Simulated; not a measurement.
Reactions of ClF$_{2}$GeH$_{2}$N, SMILES `[NH2][Ge]([F])([F])[Cl]`.

Calculated with an electronic-structure code (gas phase, PBE0-D4/def2-TZVP geometries, no zero-point term in ΔE). CBS: MP2 limit from def2 TZ/QZ plus the TZ coupled-cluster correction, frozen cores. This one scheme is used for every species. Functionals use def2-TZVPP. For Ge outer-core shells are correlated without core-valence functions, which leaves a few kJ/mol of doubt a bond. Scalar relativity is left out up to krypton. Each species was taken in one conformer, which may not be the lowest.

```csv
reaction,HF/CBS(def2) (kcal/mol),ωB97X-V (kcal/mol),CCSD(T)/CBS(def2) (kcal/mol)
`[NH2][Ge]([F])([F])[Cl]` + H₂ → `[NH2][GeH]([F])[Cl]` + H–F,11.1,11.4,9.6
`[NH2][Ge]([F])([F])[Cl]` + CH₄ → `[CH3][Ge]([NH2])([F])[Cl]` + H–F,21.2,16.8,13.7
`[NH2][Ge]([F])([F])[Cl]` + HCl → `[F][Ge]([F])([Cl])[Cl]` + NH₃,-9.2,-9.1,-8.5
`[NH2][Ge]([F])([F])[Cl]` + H₂S → `[F][Ge]([F])([SH])[Cl]` + NH₃,-2.7,-5.0,-5.2
`[NH2][Ge]([F])([F])[Cl]` + CH₄ → `[CH3][Ge]([NH2])([F])[F]` + HCl,19.5,16.8,15.3
```

Largest T1 diagnostic: 0.012, for `[F][Ge]([F])([SH])[Cl]`.

Wall-clock times of runs on species here (2 to 10 atoms): PBE0-D4/def2-TZVPP single point (12 runs), 0.05 to 7 s each; PBE0-D4/def2-TZVP vibrational analysis (12 runs), 0.15 s to 5 min each. They ran on 2 to 4 threads of various AMD EPYC, Arm Neoverse and Intel Xeon processors (where recorded). Some hosts were shared with other jobs. The program was a development build.
